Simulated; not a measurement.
Values are calculated unless marked as measured or tabulated.
Fe, 26 electrons, occupied as [Ar] 3d7 4s1 (not the ground configuration). Level of theory: scalar-relativistic Kohn-Sham, BLYP, spin-polarised, spherical densities, finite nucleus; open shells are filled with parallel spins first; Fermi nuclear charge, rms radius 3.7377 fm (a radial shooting solver on a logarithmic mesh with Libxc functionals).

Unscreened Slater integrals over Kohn-Sham orbitals (hartree). They are taken over the spin-up orbitals. Empty in this configuration: 4p.

integral,value
"F0(4s,4s)",0.29138
"F0(4s,3d)",0.36967
"G2(4s,3d)",0.052834
"F0(4s,3p)",0.38278
"G1(4s,3p)",0.018751
"F0(4s,3s)",0.38420
"G0(4s,3s)",0.013215
"F0(4s,4p)",0.22231
"G1(4s,4p)",0.12501
"F0(3d,3d)",0.77529
"F2(3d,3d)",0.34091
"F4(3d,3d)",0.20902
"F0(3d,3p)",0.89034
"F2(3d,3p)",0.40510
"G1(3d,3p)",0.50145
"G3(3d,3p)",0.30022
"F0(3d,3s)",0.91133
"G2(3d,3s)",0.37629
"F0(3d,4p)",0.25089
"F2(3d,4p)",0.044162
"G1(3d,4p)",0.023815
"G3(3d,4p)",0.016858
"F0(3p,3p)",1.0485
"F2(3p,3p)",0.52241
"F0(3p,3s)",1.0769
"G1(3p,3s)",0.71219
"F0(3p,4p)",0.25532
"F2(3p,4p)",0.028091
"G0(3p,4p)",0.0058501
"G2(3p,4p)",0.0064890
"F0(3s,3s)",1.1080
"F0(3s,4p)",0.25580
"G1(3s,4p)",0.0066902
"F0(4p,4p)",0.18565
"F2(4p,4p)",0.090535

Derived for the open shells (J is the average intra-shell exchange parameter used in DFT+U). 3d: Racah B = F2/49 - 5 F4/441 = 0.004588 hartree, C = 35 F4/441 = 0.01659 hartree, C/B = 3.62, F4/F2 = 0.613, J = (F2 + F4)/14 = 0.03928 hartree.

The calculation behind this took 0.29 s on one thread (processor not recorded).
